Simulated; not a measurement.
Reactions of C$_{6}$H$_{15}$In (`[CH3][In]([CH3])[C](C)(C)C`).

Calculated with an electronic-structure code (gas phase, PBE0-D4/def2-TZVP geometries, no zero-point term in ΔE). CBS: MP2 limit from def2 TZ/QZ plus the TZ coupled-cluster correction, frozen cores. This one scheme is used for every species, atoms too. DFT in def2-TZVPP. Open shells (•) are unrestricted, without spin–orbit coupling. Spin–orbit coupling would lower the free atoms: a little for C; strongly for In. def2 core potentials past Kr. Bonds to In, Te are less sure, by a few kJ/mol each and by 10 to 20 or more in all where they break to atoms, as the def2 sets lack core-valence functions. One conformer a species, not always the lowest.

| reaction | ωB97M-V (kJ/mol) | revPBE-D4 (kJ/mol) | CCSD(T)/CBS(def2) (kJ/mol) |
| --- | --- | --- | --- |
| `[CH3][In]([CH3])[C](C)(C)C` + NH₃ → `[CH3][In]([CH3])[NH2]` + `CC(C)C` | -65 | -56 | -59 |
| `[CH3][In]([CH3])[C](C)(C)C` + H₂ → `[CH3][InH][CH3]` + `CC(C)C` | -66 | -52 | -50 |
| `[CH3][In]([CH3])[C](C)(C)C` → `[CH3][InH][CH3]` + `C=C(C)C` | 84 | 86 | 98 |
| `[CH3][In]([CH3])[C](C)(C)C` + H₂O → `[CH3][In]([CH3])[OH]` + `CC(C)C` | -92 | -87 | -84 |
| `[CH3][In]([CH3])[C](C)(C)C` + `CCCC` → `CCCCC(C)(C)C` + `[CH3][InH][CH3]` | -10 | -3 | 3 |
| `[CH3][In]([CH3])[C](C)(C)C` + `Cl[Si](Cl)(Cl)[TeH]` → `CC(C)(C)[Te][Si](Cl)(Cl)Cl` + `[CH3][InH][CH3]` | -18 | -22 | -15 |
| `[CH3][In]([CH3])[C](C)(C)C` → 6 C• + 15 H• + In• | 8193 | 8118 | 8193 |
| `[CH3][In]([CH3])[C](C)(C)C` + CH₄ → `[CH3][In]([CH3])[CH3]` + `CC(C)C` | -18 | -10 | -9 |

Largest T1 diagnostic: 0.015, for In•.

Wall times of runs on species here (2 to 26 atoms): revPBE-D4/def2-TZVPP single point (15 runs), 0.1 to 3.9 s each on 2 to 6 threads, plus one NVIDIA H100 GPU for 3 of the runs; PBE0-D4/def2-TZVP vibrational analysis (12 runs), 0.15 s to 6 min each on 2 to 4 threads. They ran on various AMD EPYC, Arm Neoverse and Intel Xeon processors (where recorded). Some hosts and some GPUs were shared, so the times are rough. The program was a development build.
